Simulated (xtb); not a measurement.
Someone meant to run xtb 6.7.1 with GFN2-xTB on hydrogen sulfide (H₂S), singlet, at a GFN2-xTB geometry, atoms displaced at random by about 0.06 Å a coordinate.

Here is a job for xtb.
```
$ xtb mol.xyz --gfn 2 --chrg 0 --uhf 0 --hess --json

# file mol.xyz
3

S      0.08069545    -0.03592277     0.13444250
H     -0.01365503     1.02915635    -0.82398990
H     -0.00447158    -0.90197738    -0.94940531
```

It wrote (shortened):

```
   ID    Z sym.   atoms
    1   16 S      1
    2    1 H      2, 3

           -------------------------------------------------
          |                Calculation Setup                |
           -------------------------------------------------

           -------------------------------------------------
          |                 G F N 2 - x T B                 |
           -------------------------------------------------

          ...................................................
          :                      SETUP                      :
          :.................................................:
          :  # basis functions                  12          :
          :  # atomic orbitals                  11          :
          :  # shells                            5          :
          :  # electrons                         8          :
          :  max. iterations                   250          :
          :  Hamiltonian                  GFN2-xTB          :
          :  restarted?                      false          :
          :  GBSA solvation                  false          :
          :  PC potential                    false          :
          :  electronic temp.          300.0000000     K    :
          :  accuracy                    1.0000000          :
          :  -> integral cutoff          0.2500000E+02      :
          :  -> integral neglect         0.1000000E-07      :
          :  -> SCF convergence          0.1000000E-05 Eh   :
          :  -> wf. convergence          0.1000000E-03 e    :
          :  Broyden damping             0.4000000          :
          :  net charge                          0          :
          :  unpaired electrons                  0          :
          ...................................................

 iter      E             dE          RMSdq      gap      omega  full diag
   1     -4.2595759 -0.425958E+01  0.457E+00    5.13       0.0  T
   2     -4.2602097 -0.633843E-03  0.243E+00    4.84       1.0  T
   3     -4.2603911 -0.181357E-03  0.203E-01    4.53       1.0  T
   4     -4.2603967 -0.563696E-05  0.812E-02    4.54       1.0  T
   5     -4.2603971 -0.388442E-06  0.309E-02    4.54       1.9  T
   6     -4.2603973 -0.241278E-06  0.105E-02    4.54       5.5  T
   7     -4.2603973 -0.651284E-08  0.976E-04    4.54      59.1  T
   8     -4.2603973 -0.126687E-09  0.246E-04    4.54     234.5  T

   *** convergence criteria satisfied after 8 iterations ***

[...]
         :: total energy              -4.250419913328 Eh    ::
[...]
          :  imag. cutoff                  -20.0000000 cm⁻¹ :
          :.................................................:

    mode    ω/cm⁻¹     T·S(HO)/kcal·mol⁻¹    T·S(FR)/kcal·mol⁻¹   T·S(vib)
   ------------------------------------------------------------------------
   ------------------------------------------------------------------------

   temp. (K)  partition function   enthalpy   heat capacity  entropy
                                   cal/mol     cal/K/mol   cal/K/mol   J/K/mol
 298.15  VIB   1.00                   12.349      0.251      0.048
         ROT   147.                  888.752      2.981     12.897
         INT   147.                  901.101      3.232     12.945
         TR   0.192E+27             1481.254      4.968     36.493
         TOT                        2382.3549     8.2000    49.4379   206.8480

       T/K    H(0)-H(T)+PV         H(T)/Eh          T*S/Eh         G(T)/Eh
   ------------------------------------------------------------------------
    298.15    0.379652E-02    0.152281E-01    0.234895E-01   -0.826144E-02
   ------------------------------------------------------------------------

         :::::::::::::::::::::::::::::::::::::::::::::::::::::
         ::                  THERMODYNAMIC                  ::
         :::::::::::::::::::::::::::::::::::::::::::::::::::::
         :: total free energy          -4.258681354718 Eh   ::
         ::.................................................::
         :: total energy               -4.250419913344 Eh   ::
         :: zero point energy           0.011431552699 Eh   ::
         :: G(RRHO) w/o ZPVE           -0.019692994074 Eh   ::
         :: G(RRHO) contrib.           -0.008261441375 Eh   ::
         :::::::::::::::::::::::::::::::::::::::::::::::::::::

           -------------------------------------------------
          | TOTAL ENERGY               -4.250419913344 Eh   |
          | TOTAL ENTHALPY             -4.235191836481 Eh   |
          | TOTAL FREE ENERGY          -4.258681354718 Eh   |
          | GRADIENT NORM               0.061936501849 Eh/α |
          | HOMO-LUMO GAP               4.540281905391 eV   |
           -------------------------------------------------
########################################################################
[WARNING] Runtime exception occurred
-1- hessian_numhess: Hessian on incompletely optimized geometry!
########################################################################

normal termination of xtb
```

### Question
Find the mistake and give the fix.

### Answer
--hess was run on a geometry that wasn't optimised. The run ends without an error, but with the wrong result: -4.25042 Eh against -4.25628 Eh for the correct input (3.68 kcal/mol). Signs: gap 4.54 eV in place of 5.21 eV; gradient norm 0.062 Eh/bohr in place of 0.000 Eh/bohr. Mend: use --ohess.
```diff
-$ xtb mol.xyz --gfn 2 --chrg 0 --uhf 0 --hess --json
+$ xtb mol.xyz --gfn 2 --chrg 0 --uhf 0 --ohess --json
```
